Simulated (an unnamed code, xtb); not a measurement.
C3H7BO: 4 structures ranked

4 gas-phase structures of C3H7BO, from a drawn sample of its isomers (lower ones may exist). Each was relaxed with GFN2-xTB; where two conformers were screened, the lower at r2SCAN-D4/def2-SVP is listed:

A. `BOCC=C`, a singlet
B. `C=CB(C)O`, a singlet
C. `B1CCCO1`, a singlet
D. `BOC(=C)C`, a singlet

Question: Make a reasoned guess at their ranking by r2SCAN-D4/def2-SVP single-point energy.

Answer: Calculated order at r2SCAN-D4/def2-SVP: B (0.0), C (6.7), D (111.5), A (145.8) kJ/mol.

Energies above the lowest of each column, in kJ/mol; the last columns are at B3LYP-D3(BJ)/def2-SVP geometries and were run for some of them only (a dash: not run or not comparable):

| structure | GFN2-xTB | HF/STO-3G | r2SCAN-D4/def2-SVP | B3LYP-D3(BJ)/def2-SVP | CCSD(T)/def2-SVP + ΔMP2/def2-TZVPP |
| --- | --- | --- | --- | --- | --- |
| B | 123.3 | 163.5 | 0.0 | 0.0 | 0.0 |
| C | 0.0 | 0.0 | 6.7 | 12.5 | 20.8 |
| D | 61.8 | 210.7 | 111.5 | 102.4 | 114.8 |
| A | 103.3 | 244.3 | 145.8 | – | – |

CCSD(T)/def2-SVP + ΔMP2/def2-TZVPP puts B lowest of those it was run on; GFN2-xTB picks C, HF/STO-3G picks C. Flexible structures stand in one conformer each, not always the lowest. Frequencies (B3LYP-D3(BJ)/def2-SVP) were run for B, C, D alone. ΔMP2 is the change of the MP2 energy from the smaller to the larger basis.

Over these structures GFN2-xTB departs from r2SCAN-D4/def2-SVP by 58.6 kJ/mol on average once a common shift is removed. The r2SCAN-D4/def2-SVP energy: about 1.6 s on a shared host (unnamed code).

Hardware for the timed runs behind this: 2 threads of Intel Xeon at 2.7 GHz. The machines were shared with other jobs. The unnamed code was a development build.
